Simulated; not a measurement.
C₆H₅Cl₃O₂Zr, relaxed as a singlet with RKS PBE-D4/def2-SVP, starting from the GFN2-xTB geometry. Force threshold 0.03 eV/Å.

In the def2 sets Zr takes a core potential; there is no spin–orbit coupling.

Start:

```xyz
17

Zr    0.167    0.908   -0.930
C     0.119   -0.694    0.834
C     1.422   -0.364    1.437
O     2.252   -1.058    1.941
O     1.601    0.998    1.266
C    -0.034   -1.507   -0.324
C    -1.291   -1.221   -0.882
C    -1.924   -0.230   -0.090
C    -1.051    0.123    0.959
H     2.467    1.276    1.625
H     0.670   -2.263   -0.654
H    -1.743   -1.739   -1.718
H    -2.949    0.103   -0.200
H    -1.282    0.766    1.804
Cl    0.033    3.120   -0.382
Cl   -0.764    1.160   -3.007
Cl    2.306    0.621   -1.679
```

Problem. Estimate the energy that the relaxation releases and the steps that it takes.

Solution. 76.3 kJ/mol, in 20 steps; 65 s on 2 threads of AMD EPYC 7R13 on a shared host and a share (18 GiB) of an NVIDIA H100 80GB HBM3. The force fell under the threshold at step 18, but the optimiser went on. No frequencies were taken in this run, so the end may be a saddle point.

Problem. Does the start keep its bonding and symmetry?

Solution. Bonds lost: Zr1–O5 (atoms count from 1).

Problem. Predict the relaxed structure.

Solution. 
```tsv
atom	x (Å)	y (Å)	z (Å)
Zr1	-0.0508	0.9004	-1.3893
C2	0.2787	-0.4547	0.7050
C3	1.5717	-0.3696	1.4308
O4	2.4804	-1.1683	1.3142
O5	1.6152	0.7142	2.2475
C6	0.0074	-1.4009	-0.3362
C7	-1.3267	-1.1944	-0.7731
C8	-1.8863	-0.1218	-0.0070
C9	-0.8994	0.3320	0.9110
H10	2.4988	0.6923	2.6746
H11	0.7317	-2.1321	-0.7162
H12	-1.8373	-1.7453	-1.5720
H13	-2.8986	0.2886	-0.1189
H14	-1.0023	1.1453	1.6380
Cl15	-0.5404	3.1333	-0.7834
Cl16	-1.0273	0.5839	-3.5198
Cl17	2.2853	0.7971	-1.7053
```
Bond lengths: 6 × C–C 1.42 to 1.49 Å; 5 × C–Zr 2.51 to 2.53 Å; 3 × Cl–Zr 2.36 Å; 2 × C–O 1.22 to 1.36 Å; 4 × C–H 1.10 Å; 1 × H–O 0.98 Å.
